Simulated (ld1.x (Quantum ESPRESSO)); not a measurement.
Logarithmic derivatives: cerium (Ce), PAW

```
Element                 : Ce
Generator               : ld1.x (Quantum ESPRESSO) 7.5
Type                    : PAW
Functional              : PBEsol
Relativity              : scalar-relativistic
Frozen core             : [Kr] 4d10 4f1
Valence charge          : 11
Reference configuration : 5s2 5p6 5d1 6s2 6p0
Partial waves           : 5s (bound): rcut 1.95, rcutus 2.25 bohr; 6s (bound): rcut 1.95, rcutus 2.25 bohr; 5p (bound): rcut 1.72, rcutus 1.82 bohr; 6p (bound, empty): rcut 1.72, rcutus 1.82 bohr; 5d (bound): rcut 4.00, rcutus 4.55 bohr; 5d channel at 0.8 Ry: rcut 4.00, rcutus 4.55 bohr
Local potential         : all-electron potential smoothed inside 1.95 bohr (lloc = -1)
Core correction         : Bessel-smoothed model core inside 1.60 bohr
Augmentation charge     : GAUSS, radius 2.10 bohr
```

The phase is arctan(r·u′/u) with u = r·R(r), unwrapped; energies in Ry, scanned from -5 to 5 Ry. A pole is an energy at which the radial function vanishes at the test radius. The pseudo phase is shifted by a multiple of π to meet the all-electron one at the reference energy, and phase errors are pseudo minus all-electron; the curves can meet again beyond the range given. Levels narrower than the energy grid can be missing from the lists of poles.

```csv
channel,radius (bohr),reference energy (Ry),"poles, all-electron","poles, pseudo",unbroken range about the reference energy with phases within 0.05 rad,phase error 1 Ry above the reference energy (rad)
s,4.93,-0.28,"0.09, 2.46","0.09, 2.24, 3.31",below 1.0,-0.006
p,4.93,-0.10,"0.57, 3.10","0.57, 3.10",below 4.6,-0.000
d,4.93,-0.23,"-0.14, 1.52, 4.29","-0.14, 1.48, 3.39",below 1.9,-0.000
```

Phases in the s channel:

```json
{"E (Ry)": "-5.00", "all-electron": "1.477", "pseudo": "1.477"}
{"E (Ry)": "-4.48", "all-electron": "1.471", "pseudo": "1.471"}
{"E (Ry)": "-3.96", "all-electron": "1.464", "pseudo": "1.464"}
{"E (Ry)": "-3.44", "all-electron": "1.455", "pseudo": "1.455"}
{"E (Ry)": "-2.92", "all-electron": "1.444", "pseudo": "1.444"}
{"E (Ry)": "-2.40", "all-electron": "1.428", "pseudo": "1.428"}
{"E (Ry)": "-1.88", "all-electron": "1.404", "pseudo": "1.404"}
{"E (Ry)": "-1.36", "all-electron": "1.362", "pseudo": "1.362"}
{"E (Ry)": "-0.84", "all-electron": "1.249", "pseudo": "1.249"}
{"E (Ry)": "-0.32", "all-electron": "-0.555", "pseudo": "-0.555"}
{"E (Ry)": "0.20", "all-electron": "-1.623", "pseudo": "-1.623"}
{"E (Ry)": "0.72", "all-electron": "-1.867", "pseudo": "-1.873"}
{"E (Ry)": "1.24", "all-electron": "-3.888", "pseudo": "-3.987"}
{"E (Ry)": "1.76", "all-electron": "-4.576", "pseudo": "-4.598"}
{"E (Ry)": "2.28", "all-electron": "-4.688", "pseudo": "-4.720"}
{"E (Ry)": "2.80", "all-electron": "-4.754", "pseudo": "-5.126"}
{"E (Ry)": "3.32", "all-electron": "-4.833", "pseudo": "-7.856"}
{"E (Ry)": "3.84", "all-electron": "-5.098", "pseudo": "-7.958"}
{"E (Ry)": "4.36", "all-electron": "-7.457", "pseudo": "-8.283"}
{"E (Ry)": "4.88", "all-electron": "-7.740", "pseudo": "-10.704"}
```

Cost: the run behind this took 2.3 s of wall time on one thread (processor not recorded).
